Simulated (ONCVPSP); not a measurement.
## Building the ONCV potential for rubidium (PBE, scalar-relativistic).

ONCVPSP 4.0.1 input, shortened (lines: element, Z, core and valence counts, functional; n l f; lmax; l rc ep ncon nbas qcut; lloc lpopt rc5 dvloc0; l nproj debl; icmod fcfact rcfact), PBE, scalar-relativistic:

```
  Rb 37.00    8    1        4      upf
    1    0    2.00
    2    0    2.00
    2    1    6.00
    3    0    2.00
    3    1    6.00
    3    2   10.00
    4    0    2.00
    4    1    6.00
    5    0    1.00
    2
    0    3.45    0.00    4    7    1.70
    1    3.45    0.16    4    7    2.70
    2    3.75    0.03    4    7    2.50
    0    5    3.45    0.00
    0    0    3.90
    1    2    2.50
    2    2    0.60
    3    5.50    1.00
```

All-electron outer shells of the reference configuration (PBE, scalar-relativistic, ld1.x):

| shell | level (eV) | outermost node (bohr) | outermost maximum (bohr) |
| --- | --- | --- | --- |
| 4p | -15.96 | 0.64 | 1.42 |
| 5s | -2.23 | 1.79 | 4.38 |

Q: Estimate the cutoffs (Ha) at which the residual kinetic energy of the hardest occupied pseudo-wave falls to 1 and 0.1 mHa per electron.

A: 1.1 Ha and 1.9 Ha. The cutoffs count occupied waves only; projector 2 of the p channel, the hardest unoccupied one, needs 17 Ha at the loose tolerance.

Q: What does a ghost test show?

A: No bound ghost flagged; GHOST(+) flagged for p at 75.5 eV.

Its largest configuration-test error is +16 meV (5s0.5). 1 of 2 tests not solved or not reliable.

Cost: the ONCVPSP run behind this took 4.3 s of wall time on one thread (processor not recorded).
